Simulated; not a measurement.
The gradient vanishes at this geometry of Hf(O)2.

```xyz
3

Hf     0.0000     0.0000     0.0000
O      1.4104     0.2723    -1.1702
O     -1.4104    -0.2723     1.1702
```
Charge 0, spin multiplicity 3.

### Question
Is this stationary point a minimum or a saddle point for PBE/def2-TZVP with def2 ECPs, unrestricted as run? Give the evidence from the Hessian.

### Answer
Saddle of order 2, 201i, 201i cm⁻¹. Harmonic wavenumbers (cm⁻¹): 201i, 201i, 664, 785. The lowest imaginary mode moves mainly O2, O3. Stepping along it and relaxing lowers the energy by 89.2 kJ/mol: the bonds are kept (that point against this one: sorted bond angles differing by up to 80°), and the point group is then C2v (minimum). At the final point <S²> = 2.01. Spin–orbit coupling is left out, which matters for heavy atoms. The multiplicity was held at 3; other spin states were not compared, and one may lie lower.
